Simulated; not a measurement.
All-electron atom: neutral strontium in [Ar] 3d10 4s2 4p5 5s2 4d1 (not the ground configuration).

Calculated with a radial shooting solver on a logarithmic mesh with Libxc functionals: scalar-relativistic Kohn-Sham, PBE, spin-polarised, spherical densities, finite nucleus; open shells are filled with parallel spins first (spin-orbit coupling, left out, can overturn this in heavy ions); Fermi nuclear charge, rms radius 4.224 fm.

Energy parts (eV):
total: -86495.815
kinetic: 88698.760
electron-nucleus: -208176.304
Hartree: 35832.267
exchange-correlation: -2850.538

Orbitals (lengths in bohr, moments of r in powers of bohr):
orbital,occ.,eigenvalue (eV),<r^2>
1s up,1,-15941.89,0.002067
1s down,1,-15941.78,0.002067
2s up,1,-2162.409,0.03507
2s down,1,-2162.296,0.03507
2p up,3,-1921.974,0.02765
2p down,3,-1921.833,0.02765
3s up,1,-338.0701,0.2778
3s down,1,-337.9093,0.2778
3p up,3,-260.4554,0.2900
3p down,3,-260.2759,0.2898
3d up,5,-132.3037,0.3024
3d down,5,-132.0870,0.3016
4s up,1,-44.4682,2.046
4s down,1,-43.0366,2.041
4p up,3,-26.0485,2.707
4p down,2,-24.5688,2.724
5s up,1,-4.1749,18.44
5s down,1,-3.7334,19.80
4d up,1,-2.8329,9.428
4d down,0,-1.8442,12.01
5p up,0,-1.5411,34.05
5p down,0,-1.3071,37.78

The highest occupied level is 4d up at -2.833 eV. The electron density at the nucleus is 6.199e+04 e/bohr^3 (large components only). Spin moment in Bohr magnetons: 2. The spin density at the nucleus is -0.1565 e/bohr^3 (1s -0.2334, 2s -0.0150, 3s 0.1523, 4s -0.7844, 5s 0.7240). Summed over all electrons, <r^2> = 70.88 bohr^2, which gives a Langevin (diamagnetic) susceptibility term of -56.1 x 10^-6 cm^3/mol. The density falls to 0.001 e/bohr^3 at r = 5.28 bohr.

Cost: the calculation behind this took 0.24 s on one thread of AMD EPYC 7R43. The host was shared with other jobs, which can slow a run.
